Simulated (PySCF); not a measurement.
**Radial density of At (astatine, neutral)**

BP86, [Xe] 4f14 5d10 6s1 6p6, 2S determinant (an excited configuration). Computed with PySCF 2.14 in x2c-QZVPPall, with the spin-free X2C one-electron Hamiltonian (Gaussian nucleus).

```csv
r (bohr),4πr²ρ (e/bohr),4πr²(ρα − ρβ)
0.0172,106.5,0.0007
0.0290,126.7,0.0135
0.0488,162.6,0.0179
0.0821,126.9,0.0003
0.138,152.9,0.0364
0.232,88.71,0.0400
0.390,95.78,-0.0008
0.657,33.34,0.1937
1.10,17.93,0.1107
1.86,5.358,0.7679
3.13,1.817,0.0890
5.26,0.1272,-0.0087
8.84,0.0006910,-0.0001
```

Densities and radii are taken from the X2C orbitals without a picture-change correction, which distorts them close to the nucleus.

Spin-orbit coupling, which splits the p, d and f shells strongly at this Z, is absent.

(1) Where is the radial spin density 4πr²(ρα − ρβ) most negative, and why is it negative at all?

Answers

(1) Around r = 5.26 bohr, down to -0.0087 e/bohr: exchange with the open shell polarises the paired shells in an unrestricted calculation.
